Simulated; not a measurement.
Two structures of C2H8BN, closed shell, reached by relaxing down either side of one saddle point (PBE0-D4/def2-TZVP). Energies are electronic, without zero-point energy. Basis: def2-TZVPP and def2-QZVPP; cores frozen in the correlated methods. Extrapolation: Hartree–Fock as exp(−7.88 √X), correlation as X^−2.97. First:

B1  (0.399, -0.032, 0.970)
N2  (-0.395, 0.922, 0.338)
C3  (-0.923, 0.922, -1.006)
C4  (0.902, -1.364, 0.310)
H5  (1.997, -1.402, 0.345)
H6  (0.702, 0.220, 2.107)
H7  (-0.653, 1.738, 0.868)
H8  (-0.612, 0.019, -1.527)
H9  (-0.562, 1.782, -1.578)
H10  (-2.017, 0.951, -1.007)
H11  (0.565, -2.220, 0.905)
H12  (0.596, -1.536, -0.724)
(Å)

Second:

```tsv
atom	x (Å)	y (Å)	z (Å)
B1	0.0970	-0.5399	0.9185
N2	0.2734	0.6958	-0.0751
C3	-0.9295	0.9957	-0.8748
C4	0.9008	-1.6787	0.6421
H5	1.0528	0.4596	-0.6847
H6	-0.7295	-0.2982	1.7553
H7	0.5482	1.5241	0.4475
H8	-1.1709	0.1121	-1.4627
H9	-0.7694	1.8551	-1.5288
H10	-1.7546	1.1947	-0.1928
H11	0.8645	-2.5868	1.2353
H12	1.6170	-1.7335	-0.1796
```

(1) Which bonds change from the first to the second?

(2) Give the saddle point's structure and its height above each. (An estimate is asked for; the value comes from the calculation.)

The T1 diagnostic stays at or below 0.012.

Results:

(1) C₂H₈BN ([CH3][BH][NH][CH3]) → CH₅N ([CH3][NH2]) + CH₃B ([BH][CH2]) (still joined by a long B–N bond); bonds formed: N2–H5; bonds broken: C4–H5; bonds weakened to dative contacts: B1–N2.

(2) Computed: 3.344 eV above the first and 1.442 eV above the second (CCSD(T) at an estimated basis limit (MP2 extrapolated from triple and quadruple zeta, plus CCSD(T) − MP2 in triple zeta)).
B1  (0.106, -0.377, 1.100)
N2  (0.078, 0.824, 0.115)
C3  (-0.846, 0.885, -1.004)
C4  (0.728, -1.511, 0.431)
H5  (1.090, -0.038, 0.106)
H6  (-0.006, -0.159, 2.270)
H7  (0.235, 1.718, 0.555)
H8  (-0.825, -0.062, -1.541)
H9  (-0.562, 1.676, -1.701)
H10  (-1.876, 1.060, -0.672)
H11  (1.161, -2.335, 0.988)
H12  (0.716, -1.679, -0.646)
(Å)

Labels in which every atom is bracketed show which atoms are joined, not bond orders.

For scale, one of the runs: CCSD(T)/def2-TZVPP, 236 basis functions, launched by `dft run in.yaml --threads 4 --pin off --events-out ev --progress --plain --max-ram 9574MiB`. Hardware: 4 CPU threads of an Intel Xeon, shared host. Wall time 92 s; peak host memory 4.5 GiB.
